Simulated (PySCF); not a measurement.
**Computed vibrations of [Gd(OCH3)2]+**

[Gd(OCH3)2]+ (singlet in the valence; each metal's 4f electrons, 7 of them, lie in its core potential, out of spins and levels). PySCF 2.14.0, RKS PBE0, Gd lcecp-1-SVP with ECP53, O def2-SVP, C def2-SVP, H def2-SVP; non-relativistic Hamiltonian with scalar-relativistic core potentials where named; density fitting; no spin-orbit coupling. Central differences of gradients.

```xyz
11

Gd    0.0000    0.0000   -0.4681
O     1.6185    0.0000    0.6672
C     2.5774    0.0000    1.6936
H     3.5914    0.0000    1.2643
H     2.4632    0.8939    2.3268
H     2.4632   -0.8939    2.3268
O    -1.6185    0.0000    0.6672
C    -2.5774    0.0000    1.6936
H    -3.5914    0.0000    1.2643
H    -2.4632   -0.8939    2.3268
H    -2.4632    0.8939    2.3268
```

Run from Python with OMP_NUM_THREADS=2. Where DIIS fails, smearing, a level shift and second-order steps follow.
It took 2.1 min on 2 threads of Arm Neoverse V1, with other jobs on the host.

(1) What are the harmonic wavenumbers and infrared intensities?

(2) Is this a minimum?

An lcecp potential fixes the number of 4f electrons, so in runs with it no electron can move into or out of that shell.

Results:

(1) Modes are labelled in C2v; negative numbers are unstable modes, those under 60 cm⁻¹ near the noise; a finer grid moves soft modes by up to 10 cm⁻¹.
| cm⁻¹ | km/mol | symmetry |
| --- | --- | --- |
| -44 | – | a2 |
| -44 | – | b2 |
| 59 | 0.1 | a1 |
| 164 | 23.7 | b1 |
| 180 | 0.0 | a2 |
| 217 | 74.6 | b2 |
| 252 | 31.4 | a1 |
| 493 | 109.9 | b1 |
| 498 | 8.4 | a1 |
| 1164 | 114.3 | b1 |
| 1167 | 2.9 | b2 |
| 1167 | 15.7 | a1 |
| 1168 | 0.0 | a2 |
| 1174 | 414.9 | b1 |
| 1207 | 217.5 | a1 |
| 1462 | 17.2 | b1 |
| 1464 | 0.1 | a1 |
| 1466 | 2.1 | b1 |
| 1467 | 12.2 | a1 |
| 1468 | 0.0 | a2 |
| 1469 | 22.6 | b2 |
| 3047 | 45.4 | b1 |
| 3047 | 27.2 | a1 |
| 3152 | 19.8 | b2 |
| 3152 | 0.0 | a2 |
| 3153 | 9.7 | b1 |
| 3154 | 8.5 | a1 |

(2) Probably not: 2 unstable, though so soft as to be near the noise; the lowest moves the atoms so:
```
Gd   0.00  0.00  0.00
O    0.00 -0.01  0.00
C    0.00 -0.01  0.00
H    0.00  0.39  0.00
H   -0.26 -0.22  0.24
H    0.26 -0.22 -0.24
O    0.00  0.01  0.00
C    0.00  0.01  0.00
H    0.00 -0.39  0.00
H    0.26  0.22  0.24
H   -0.26  0.22 -0.24
```
